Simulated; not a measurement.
trans-[FeBr2(acac)2]- (C10H14Br2FeO4⁻), relaxed as a sextet with UKS PBE-D4/def2-SVP, starting from the GFN2-xTB geometry. Force threshold 0.03 eV/Å.

Another isomer (sextet) lies 0.04 eV lower at PBE-D4/def2-SVP; other spin states weren't run for this one.

Start:

Cartesian coordinates in Å:
```
Br -1.634 -1.691 -0.374
Br 1.688 1.772 0.314
C -2.068 1.660 1.911
C -2.607 1.899 3.313
C -2.638 2.406 0.870
C -2.273 2.324 -0.481
C -3.016 3.221 -1.460
C 2.096 -1.658 -1.913
C 2.617 -1.941 -3.314
C 2.631 -2.416 -0.863
C 2.271 -2.300 0.486
C 2.974 -3.218 1.475
Fe 0.031 0.039 -0.015
O -1.156 0.813 1.800
O -1.390 1.582 -0.964
O 1.225 -0.767 -1.812
O 1.426 -1.512 0.962
H -3.387 2.655 3.325
H -3.000 0.961 3.702
H -1.786 2.210 3.956
H -3.422 3.100 1.129
H -3.772 3.823 -0.964
H -3.483 2.598 -2.220
H -2.296 3.870 -1.955
H 3.379 -2.715 -3.316
H 1.783 -2.246 -3.943
H 3.028 -1.021 -3.728
H 3.380 -3.151 -1.115
H 3.691 -3.870 0.985
H 2.226 -3.817 1.991
H 3.483 -2.608 2.219
```

| step | energy (eV) | largest force component (eV/Å) | SCF passes |
| --- | --- | --- | --- |
| 1 | -193189.5424 | 1.310 | 48 |
| 2 | -193190.2008 | 0.608 | 30 |
| 3 | -193190.4011 | 0.266 | 32 |
| 4 | -193190.4208 | 0.129 | 26 |
| 5 | -193190.4267 | 0.081 | 26 |
| 6 | -193190.4274 | 0.083 | 25 |
| 7 | -193190.4280 | 0.029 | 25 |

Force components are those of the run's own axes.

End:

```
atom   x (Å)   y (Å)   z (Å)
 Br1  -1.709  -1.773  -0.363
 Br2   1.754   1.831   0.340
  C3  -1.855   1.464   1.849
  C4  -2.360   1.665   3.269
  C5  -2.435   2.222   0.801
  C6  -2.056   2.127  -0.561
  C7  -2.762   3.003  -1.584
  C8   1.873  -1.461  -1.851
  C9   2.362  -1.695  -3.272
 C10   2.426  -2.233  -0.799
 C11   2.058  -2.110   0.564
 C12   2.736  -3.002   1.593
Fe13   0.025   0.029  -0.007
 O14  -0.929   0.606   1.723
 O15  -1.159   1.364  -1.033
 O16   0.983  -0.565  -1.728
 O17   1.195  -1.307   1.032
 H18  -3.163   2.423   3.345
 H19  -2.732   0.695   3.659
 H20  -1.509   1.963   3.915
 H21  -3.232   2.932   1.063
 H22  -3.541   3.652  -1.140
 H23  -3.220   2.354  -2.359
 H24  -2.008   3.633  -2.100
 H25   3.148  -2.472  -3.340
 H26   1.499  -1.988  -3.905
 H27   2.749  -0.740  -3.682
 H28   3.195  -2.975  -1.058
 H29   3.487  -3.685   1.152
 H30   1.960  -3.596   2.118
 H31   3.222  -2.364   2.359
```

By distances, no bond broke or formed. The bond that changes most is Fe13–O16, from 2.30 to 2.06 Å (atoms count from 1).

No frequencies were taken in this run, so the end may be a saddle point.

It took 27 s on 2 threads of AMD EPYC 7R13 on a shared host and a share (18 GiB) of an NVIDIA H100 80GB HBM3, peak host memory 1.1 GiB.
